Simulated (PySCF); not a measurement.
**Levels of Th⁸⁵⁺ from EOM-EA-GCCSD**

Reference: closed-shell Th⁸⁶⁺, [He] 2s2; one electron is added. Calculated with PySCF 2.14, two-component X2C-1e with screened spin-orbit coupling, an even-tempered Gaussian basis (16 s from 21 bohr⁻², ratio 2.6; 14 p from 27 bohr⁻², ratio 2.6; 7 d from 28 bohr⁻², ratio 2.8; 4 f from 520 bohr⁻², ratio 2.8); frozen nothing; the 28 highest virtual spinors dropped; of the others 56 kept and the rest restored at second order. No Breit or QED terms. Binding energies in eV.

```tsv
level	Koopmans	second order	EOM-CCSD
2p1/2	30005.7	30004.0	29999.5
2p3/2	26314.0	26315.3	26315.3
```

For comparison, the ionisation energy of Th⁸⁵⁺ is 29970 ± 220 eV (theoretical estimate listed by NIST; NIST Atomic Spectra Database, ionization energies).

Only part of the computed levels is shown.
